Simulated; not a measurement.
The numbers below are computed, except where a source is named.
All-electron atom: Al II in [Ne] 3s2 (the NIST ground configuration). Level of theory: Dirac Kohn-Sham, BLYP, spin-unpolarised, spherical densities, point nucleus (a radial shooting solver on a logarithmic mesh with Libxc functionals).

Radial electron density D(r) = 4 pi r^2 rho(r):

r (bohr),D(r) (e/bohr)
0.004343,0.3067
0.005521,0.4796
0.007075,0.7546
0.008995,1.158
0.01143,1.752
0.01465,2.640
0.01863,3.839
0.02368,5.430
0.0301,7.416
0.03858,9.765
0.04904,12.04
0.06234,13.84
0.07989,14.60
0.1016,13.90
0.1291,11.95
0.1641,9.714
0.2103,8.548
0.2674,9.335
0.3399,11.33
0.4356,12.68
0.5537,11.66
0.7039,8.476
0.8948,4.784
1.147,2.192
1.458,1.244
1.853,1.082
2.375,0.9044
3.019,0.5364
3.838,0.2044
4.879,0.04575
6.252,0.004871
7.948,0.0002478

D(r) has 2 maxima, at r = 0.0805, 0.446 bohr, and minima at 0.215 bohr, inside which lie 2.21 electrons.

Run time: the calculation behind this took 0.04 s (wall time) on one thread (processor not recorded).
